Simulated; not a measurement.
A geometry optimisation was started from the structure below. HfCl3(OH), start shape: square pyramidal with the centre at the apex.

```xyz
6

Hf    -0.4320     0.0000     0.8164
O      1.7416     0.0000    -0.1971
H      2.4847     0.0000     0.4264
Cl    -0.4320     2.4983    -0.3486
Cl    -2.9303     0.0000    -0.3486
Cl    -0.4320    -2.4983    -0.3486
```
Charge 0, spin multiplicity 1.

Problem. What does the optimisation end at, by PBE/def2-TZVP with def2 ECPs, restricted as run?

Solution. After 17 energy evaluations the energy has fallen by 150.2 kcal/mol and the intended bonds are there, in a shape that is tetrahedral. The end point (C3v): minimum.

Final geometry:
```xyz
6

Hf    -0.3491     0.0000    -0.2079
O      1.2799     0.0000     0.7625
H      2.1070     0.0000     1.2554
Cl    -0.4447     1.9213    -1.5563
Cl    -2.1484     0.0000     1.3024
Cl    -0.4447    -1.9213    -1.5563
```

Spin–orbit coupling is left out, which matters for heavy atoms. Bonds are judged by distance (1.2 times the sum of covalent radii, 1.32 for bridging hydrogen, 1.5 where pieces are held stiffly; atoms across a flat four-ring of two O, N, S or halogen bridges, and doubly bridged s-block atoms, are not joined).
